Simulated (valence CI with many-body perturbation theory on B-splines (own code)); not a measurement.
## E1 transitions of Lr XCIX

Calculated by configuration interaction combined with many-body perturbation theory (CI+MBPT): three valence electrons over a frozen Dirac-Fock core [He], a basis of 11 s, 11 p, 10 d, 8 f, 5 g, 2 h functions for each j, with the one-electron correlation potential Σ1, the two-electron term Σ2, the three-electron term Σ3, Breit, model QED; selected CI, second order for the rest, scaled by the run's own slope (own B-spline code, finite nucleus).

The last digits are not significant, and no measured levels were compared; by estimate large intervals hold to a few tenths of a per cent, small ones and those within an open d or f shell to about a per cent.

Lines 201 to 250 of 571 in falling wavelength, among levels below 307090 × 10³ cm⁻¹, chosen from the strongest by gf and those to the six lowest levels. Wavelengths and rates use the calculated energies. Electric multipoles are in the length gauge with retardation, E1 and E2 with the static RPA response of the core. Weak lines are less certain than strong ones. Lines between different terms over intervals too small for the method are left out, as are lines whose strength nearly cancels. The highest levels of a list are the least certain.

Levels are named by their leading jj configuration (3d3/2^4 stands for four electrons in 3d with j = 3/2), which in mixed levels can hold well under half, so a name can repeat and another be missing. Letters in brackets count levels of one name in rising energy.

| λ vac (nm) | Upper | Lower | A (s⁻¹) | S (a.u.) |
| --- | --- | --- | --- | --- |
| 0.3890 | (2p1/2^2 5d3/2) J=3/2 | (2p1/2^2 4p3/2) J=3/2 | 2.61e+13 | 3.03e-03 |
| 0.3884 | (2s 2p1/2 5d3/2) J=5/2 | (2s 2p1/2 4p3/2) J=5/2 | 2.26e+13 | 3.93e-03 |
| 0.3883 | (2s 2p1/2 5d3/2) J=3/2 [a] | (2s 2p1/2 4p3/2) J=3/2 [a] | 2.55e+13 | 2.95e-03 |
| 0.3877 | (2s^2 5d3/2) J=3/2 | (2s^2 4p3/2) J=3/2 | 2.60e+13 | 2.99e-03 |
| 0.3789 | (2s 2p1/2 5f5/2) J=3/2 | (2s 2p1/2 4d3/2) J=1/2 | 1.76e+14 | 1.89e-02 |
| 0.3786 | (2s 2p1/2 5f5/2) J=5/2 [b] | (2s 2p1/2 4d3/2) J=3/2 [b] | 1.93e+14 | 3.10e-02 |
| 0.3785 | (2s 2p1/2 5f5/2) J=3/2 | (2s 2p1/2 4d3/2) J=3/2 [b] | 5.64e+13 | 6.04e-03 |
| 0.3785 | (2p1/2^2 5f5/2) J=5/2 | (2p1/2^2 4d3/2) J=3/2 | 2.24e+14 | 3.59e-02 |
| 0.3781 | (2s 2p1/2 5f5/2) J=5/2 [a] | (2s 2p1/2 4d3/2) J=3/2 [a] | 2.30e+14 | 3.69e-02 |
| 0.3780 | (2s^2 5f5/2) J=5/2 | (2s^2 4d3/2) J=3/2 | 2.35e+14 | 3.75e-02 |
| 0.3779 | (2s 2p1/2 5f5/2) J=7/2 | (2s 2p1/2 4d3/2) J=5/2 | 2.34e+14 | 4.98e-02 |
| 0.3778 | (2s 2p1/2 5f5/2) J=5/2 [b] | (2s 2p1/2 4d3/2) J=5/2 | 3.84e+13 | 6.13e-03 |
| 0.3761 | (2p1/2^2 5d5/2) J=5/2 | (2p1/2^2 4p3/2) J=3/2 | 1.33e+14 | 2.09e-02 |
| 0.3757 | (2s 2p1/2 5d5/2) J=3/2 | (2s 2p1/2 4p3/2) J=1/2 | 9.99e+13 | 1.05e-02 |
| 0.3757 | (2s 2p1/2 5d5/2) J=7/2 | (2s 2p1/2 4p3/2) J=5/2 | 1.33e+14 | 2.78e-02 |
| 0.3757 | (2s 2p1/2 5d5/2) J=5/2 [b] | (2s 2p1/2 4p3/2) J=3/2 [b] | 1.12e+14 | 1.76e-02 |
| 0.3756 | (2s 2p1/2 5d5/2) J=5/2 [a] | (2s 2p1/2 4p3/2) J=3/2 [a] | 1.33e+14 | 2.08e-02 |
| 0.3756 | (2s 2p1/2 5d5/2) J=3/2 | (2s 2p1/2 4p3/2) J=3/2 [b] | 3.12e+13 | 3.26e-03 |
| 0.3755 | (2s 2p1/2 5d5/2) J=5/2 [b] | (2s 2p1/2 4p3/2) J=5/2 | 2.04e+13 | 3.20e-03 |
| 0.3752 | (2s^2 5d5/2) J=5/2 | (2s^2 4p3/2) J=3/2 | 1.33e+14 | 2.08e-02 |
| 0.3387 | (2s 2p1/2 5p1/2) J=3/2 | (2s 2p1/2 4s) J=1/2 [b] | 4.22e+13 | 3.24e-03 |
| 0.3379 | (2p1/2^2 5p1/2) J=1/2 | (2p1/2^2 4s) J=1/2 | 9.27e+13 | 3.53e-03 |
| 0.3374 | (2s 2p1/2 5p1/2) J=1/2 [a] | (2s 2p1/2 4s) J=1/2 [a] | 9.42e+13 | 3.57e-03 |
| 0.3373 | (2s 2p1/2 5p1/2) J=3/2 | (2s 2p1/2 4s) J=3/2 | 5.44e+13 | 4.12e-03 |
| 0.3368 | (2s^2 5p1/2) J=1/2 | (2s^2 4s) J=1/2 | 9.73e+13 | 3.67e-03 |
| 0.3364 | (2s 2p1/2 5p1/2) J=1/2 [b] | (2s 2p1/2 4s) J=3/2 | 8.40e+13 | 3.16e-03 |
| 0.3047 | (2s 2p1/2 5d3/2) J=3/2 [b] | (2s 2p1/2 4p1/2) J=1/2 [b] | 3.72e+13 | 2.08e-03 |
| 0.3036 | (2p1/2^2 5d3/2) J=3/2 | (2p1/2^2 4p1/2) J=1/2 | 6.63e+13 | 3.66e-03 |
| 0.3035 | (2s^2 5d3/2) J=3/2 | (2s^2 4p1/2) J=1/2 | 6.66e+13 | 3.67e-03 |
| 0.3034 | (2s 2p1/2 5d3/2) J=3/2 [a] | (2s 2p1/2 4p1/2) J=1/2 [a] | 6.46e+13 | 3.56e-03 |
| 0.3032 | (2s 2p1/2 5d3/2) J=5/2 | (2s 2p1/2 4p1/2) J=3/2 | 6.64e+13 | 5.48e-03 |
| 0.3030 | (2s 2p1/2 5d3/2) J=3/2 [b] | (2s 2p1/2 4p1/2) J=3/2 | 2.89e+13 | 1.59e-03 |
| 0.3005 | (2s 2p1/2 5p3/2) J=5/2 | (2s 2p1/2 4s) J=3/2 | 2.15e+13 | 1.73e-03 |
| 0.2098 | (2p1/2^2 4p1/2) J=1/2 | (2p1/2^2 3d3/2) J=3/2 | 1.36e+14 | 1.24e-03 |
| 0.2096 | (2s 2p1/2 4p1/2) J=1/2 [a] | (2s 2p1/2 3d3/2) J=3/2 [a] | 1.33e+14 | 1.21e-03 |
| 0.2095 | (2s 2p1/2 4p1/2) J=3/2 | (2s 2p1/2 3d3/2) J=5/2 | 1.02e+14 | 1.86e-03 |
| 0.2095 | (2s^2 4p1/2) J=1/2 | (2s^2 3d3/2) J=3/2 | 1.37e+14 | 1.25e-03 |
| 0.2092 | (2s 2p1/2 4s) J=3/2 | (2s 2p1/2 3p3/2) J=3/2 [b] | 8.18e+13 | 1.48e-03 |
| 0.2089 | (2p1/2^2 4s) J=1/2 | (2p1/2^2 3p3/2) J=3/2 | 3.45e+14 | 3.10e-03 |
| 0.2089 | (2s 2p1/2 4s) J=1/2 [a] | (2s 2p1/2 3p3/2) J=3/2 [a] | 3.67e+14 | 3.30e-03 |
| 0.2088 | (2s 2p1/2 4s) J=1/2 [b] | (2s 2p1/2 3p3/2) J=1/2 | 1.61e+14 | 1.45e-03 |
| 0.2088 | (2s 2p1/2 4s) J=3/2 | (2s 2p1/2 3p3/2) J=5/2 | 2.79e+14 | 5.01e-03 |
| 0.2087 | (2s 2p1/2 4s) J=1/2 [b] | (2s 2p1/2 3p3/2) J=3/2 [b] | 2.10e+14 | 1.88e-03 |
| 0.2087 | (2s^2 4s) J=1/2 | (2s^2 3p3/2) J=3/2 | 3.76e+14 | 3.37e-03 |
| 0.1960 | (2s 2p1/2 4p3/2) J=5/2 | (2s 2p1/2 3d5/2) J=7/2 | 4.65e+13 | 1.04e-03 |
| 0.1891 | (2p1/2^2 4f5/2) J=5/2 | (2p1/2^2 3d5/2) J=5/2 | 8.57e+13 | 1.72e-03 |
| 0.1891 | (2s 2p1/2 4f5/2) J=5/2 [b] | (2s 2p1/2 3d5/2) J=5/2 [b] | 5.81e+13 | 1.16e-03 |
| 0.1888 | (2s 2p1/2 4f5/2) J=5/2 [a] | (2s 2p1/2 3d5/2) J=5/2 [a] | 8.02e+13 | 1.60e-03 |
| 0.1887 | (2s 2p1/2 4f5/2) J=7/2 | (2s 2p1/2 3d5/2) J=7/2 | 7.83e+13 | 2.08e-03 |
| 0.1887 | (2s^2 4f5/2) J=5/2 | (2s^2 3d5/2) J=5/2 | 8.33e+13 | 1.66e-03 |

The run behind this took 91 s (wall time) on one thread of Arm Neoverse V1. The host was shared with other jobs.
